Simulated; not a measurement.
Species: Bh III. Configuration: [Rn] 5f14 6d4 7s1. Calculated with a radial shooting solver on a logarithmic mesh with Libxc functionals: Dirac Kohn-Sham, PBEsol, spin-unpolarised, spherical densities, finite nucleus; open shells fill j = l - 1/2 first; Fermi nuclear charge, rms radius 5.97 fm (estimated from 0.836 A^(1/3) + 0.57 fm).

X-ray form factor f0, the Fourier transform of the density (f0(0) = 105):

| sin(theta)/lambda (1/angstrom) | f0 (electrons) |
|---|---|
| 0.05 | 103.907 |
| 0.1 | 100.908 |
| 0.15 | 96.656 |
| 0.2 | 91.818 |
| 0.25 | 86.861 |
| 0.3 | 82.035 |
| 0.4 | 73.179 |
| 0.5 | 65.571 |
| 0.6 | 59.181 |
| 0.8 | 49.371 |
| 1 | 42.345 |
| 1.25 | 35.913 |
| 1.5 | 30.917 |
| 2 | 23.085 |

The run behind this took 0.23 s (wall time) on one thread (processor not recorded).
